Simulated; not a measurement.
`O[SiH](O)[NH][GeH3]` + `CN[SiH2]F` → `CN([SiH2]F)[SiH](O)O` + `[NH2][GeH3]`  (ligand exchange at the Si–N bond)

Computed with an electronic-structure code on PBE0-D4/def2-TZVP structures; ΔE is electronic, products minus reactants. CCSD(T)/CBS adds triple-zeta CCSD(T) − MP2 to the extrapolated MP2 energy (def2 sets, frozen cores). Functionals use def2-TZVPP. B3LYP here is the variant with VWN-RPA as its local correlation; programs differ in this. For Ge outer-core shells are correlated without core-valence functions, which leaves a few kJ/mol of doubt a bond. Scalar relativity is left out up to krypton. Each species was taken in one conformer, which may not be the lowest.

| level | ΔE (kcal/mol) | difference from CCSD(T)/CBS |
| --- | --- | --- |
| r2SCAN-D4 | 2.2 | -0.6 |
| B3LYP-D4 | 2.7 | -0.1 |
| ωB97X-V | 2.6 | -0.2 |
| ωB97M-V | 2.4 | -0.4 |
| B2PLYP | 3.4 | 0.6 |
| PBE | 3.1 | 0.3 |
| PBE0 | 3.3 | 0.5 |
| B3LYP | 4.2 | 1.4 |
| HF/def2-TZVPP | 5.4 | 2.6 |
| SCS-MP2/def2-TZVPP | 3.0 | 0.2 |
| CCSD/def2-TZVPP | 3.0 | 0.2 |
| CCSD(T)/def2-TZVPP | 2.5 | -0.3 |
| HF/def2-QZVPP | 5.4 | 2.6 |
| SCS-MP2/def2-QZVPP | 3.2 | 0.4 |
| MP2/CBS(def2) | 2.8 | 0.0 |
| CCSD/CBS(def2) | 3.3 | 0.5 |
| CCSD(T)/CBS | 2.8 | 0 |

Largest T1 diagnostic among the species: 0.012.

In def2-TZVPP, CCSD(T) changes the Hartree–Fock value by −2.9 kcal/mol (the triples alone add −0.6 kcal/mol) and MP2 changes it by −2.9 kcal/mol. The D4 term adds −1.4 kcal/mol with B3LYP and −0.8 kcal/mol with PBE0; it sums over pairs of atoms, weighted by their polarisabilities, and B3LYP, whose exchange is more repulsive, gets the larger term.

CCSD(T)/CBS has its own doubt, a few kJ/mol and more with outer-core shells, so smaller differences from it don't rank the levels.

Wall times of runs on species here (7 to 15 atoms): PBE0-D4/def2-TZVPP single point (4 runs), 1.4 to 15 s each on 2 threads, plus one NVIDIA H100 GPU for 2 of the runs; B97M-V/def2-TZVPP single point (2 runs), 4.7 to 9 s each on 2 threads; MP2/def2-QZVPP single point (4 runs), 4.8 to 23 s each on 2 threads, plus one NVIDIA H100 GPU for 2 of the runs; PBE0-D4/def2-TZVP vibrational analysis (2 runs), 38 s to 3.2 min each on 2 threads. The processor was AMD EPYC 7R13 (where recorded). Some hosts and some GPUs were shared with other jobs. The program was a development build.
